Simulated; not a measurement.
Results of a calculation; reference values are marked as such.
Species: Pu III. Configuration: [Rn] 5f6 (the NIST ground configuration). Level of theory: Dirac Kohn-Sham, PBE, spin-unpolarised, spherical densities, finite nucleus; open shells are shared between the two j in proportion to 2j + 1; Fermi nuclear charge, rms radius 5.8948 fm (a radial shooting solver on a logarithmic mesh with Libxc functionals).

Spin-orbit splittings of the eigenvalues, e(l+1/2) - e(l-1/2), with zeta = 2 splitting/(2l+1) and mean radii in bohr:

| shell | occ. | splitting (eV) | zeta (eV) | <r> j=l-1/2 | <r> j=l+1/2 |
|---|---|---|---|---|---|
| 2p | 6 | 4261 | 2841 | 0.04413 | 0.05463 |
| 3p | 6 | 987.3 | 658.2 | 0.1336 | 0.1525 |
| 3d | 10 | 198.0 | 79.19 | 0.1313 | 0.1369 |
| 4p | 6 | 260.2 | 173.4 | 0.3070 | 0.3439 |
| 4d | 10 | 47.54 | 19.02 | 0.3398 | 0.3507 |
| 4f | 14 | 12.62 | 3.606 | 0.3379 | 0.3433 |
| 5p | 6 | 63.13 | 42.09 | 0.6642 | 0.7437 |
| 5d | 10 | 9.386 | 3.754 | 0.8284 | 0.8566 |
| 5f | 6 | 1.034 | 0.2953 | 1.365 | 1.413 |
| 6p | 6 | 9.925 | 6.616 | 1.590 | 1.836 |

The run behind this took 0.18 s of wall time on one thread (processor not recorded).
